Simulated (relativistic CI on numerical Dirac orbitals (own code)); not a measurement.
## Inner-shell lines of Nd XLVI

Method of calculation: Dirac-Coulomb-Breit CI, separate exchange-only KLI orbitals for each configuration, QED by a radiative potential, valence Slater integrals scaled by 0.9 (own radial code, finite nucleus).

Configuration list (outside the closed core 2s2 2p6): 1s²3s²3p³, 1s3s²3p⁴, 1s3s²3p³4p, 1s²3s3p⁴, 1s3s3p⁴4p, 1s3s3p⁵. Levels of other configurations are missing.

The table holds the strongest lines. The upper levels have an inner-shell vacancy. Auger decay, open to those above the ionisation limit, is not computed, and radiative decays to configurations outside the model are missing too. Absolute energies can be off by a few tenths of a per cent, and at this charge the scaling can make term splittings too narrow, so close lines can change order. LS names give the leading component, which can be well under half, for lower levels too. Brackets number the levels in order of energy.

| E (eV) | Upper | Lower | A (s⁻¹) | gA (s⁻¹) |
| --- | --- | --- | --- | --- |
| 42717.2 | 1s3s²3p⁴ ⁴P5/2 [14] | 1s²3s²3p³ ²D°5/2 [3] | 6.39e+14 | 3.84e+15 |
| 42726.1 | 1s3s²3p⁴ ⁴P5/2 [14] | 1s²3s²3p³ ⁴S°3/2 [2] | 8.02e+14 | 4.81e+15 |
| 42726.3 | 1s3s²3p⁴ ²D5/2 [18] | 1s²3s²3p³ ²P°3/2 [6] | 1.03e+15 | 6.17e+15 |
| 42727.2 | 1s3s²3p⁴ ²P3/2 [15] | 1s²3s²3p³ ²D°5/2 [3] | 1.29e+15 | 5.17e+15 |
| 42848.0 | 1s3s²3p⁴ ⁴P5/2 [14] | 1s²3s²3p³ ²P°3/2 [1] | 5.90e+14 | 3.54e+15 |
| 42857.0 | 1s3s3p⁵ ⁴P°5/2 [21] | 1s²3s3p⁴ ⁴P5/2 [5] | 1.65e+15 | 9.90e+15 |
| 42858.0 | 1s3s²3p⁴ ²P3/2 [15] | 1s²3s²3p³ ²P°3/2 [1] | 3.03e+15 | 1.21e+16 |
| 42858.9 | 1s3s²3p⁴ ²D3/2 [20] | 1s²3s²3p³ ²P°1/2 [4] | 9.93e+14 | 3.97e+15 |
| 42861.5 | 1s3s²3p⁴ ²D5/2 [18] | 1s²3s²3p³ ²D°5/2 [3] | 1.56e+15 | 9.36e+15 |
| 42864.5 | 1s3s²3p⁴ ⁴P3/2 [17] | 1s²3s²3p³ ⁴S°3/2 [2] | 1.19e+15 | 4.75e+15 |
| 42870.4 | 1s3s²3p⁴ ²D3/2 [20] | 1s²3s²3p³ ²D°5/2 [3] | 1.93e+15 | 7.70e+15 |
| 42870.7 | 1s3s²3p⁴ ²P1/2 [19] | 1s²3s²3p³ ⁴S°3/2 [2] | 2.49e+15 | 4.97e+15 |
| 42872.5 | 1s3s²3p⁴ ⁴P1/2 [23] | 1s²3s²3p³ ²P°3/2 [6] | 3.23e+15 | 6.46e+15 |
| 42872.6 | 1s3s3p⁵ ²P°3/2 [22] | 1s²3s3p⁴ ⁴P5/2 [5] | 2.15e+15 | 8.61e+15 |
| 44568.8 | 1s3s3p⁴4p ⁴P°5/2 [88] | 1s²3s3p⁴ ⁴P5/2 [5] | 7.05e+14 | 4.23e+15 |
| 44575.2 | 1s3s²3p³4p ⁴P5/2 [36] | 1s²3s²3p³ ²P°3/2 [1] | 5.39e+14 | 3.23e+15 |
| 44577.0 | 1s3s3p⁴4p ⁴D°7/2 [89] | 1s²3s3p⁴ ⁴P5/2 [5] | 4.90e+14 | 3.92e+15 |
| 44585.6 | 1s3s²3p³4p ²D5/2 [60] | 1s²3s²3p³ ²D°5/2 [3] | 7.48e+14 | 4.49e+15 |
| 44586.2 | 1s3s²3p³4p ⁴P5/2 [58] | 1s²3s²3p³ ⁴S°3/2 [2] | 5.72e+14 | 3.43e+15 |
| 44588.3 | 1s3s²3p³4p ²F7/2 [62] | 1s²3s²3p³ ²D°5/2 [3] | 5.83e+14 | 4.67e+15 |

Time and hardware: the run behind this took 0.18 s (wall time) on one thread (processor not recorded).
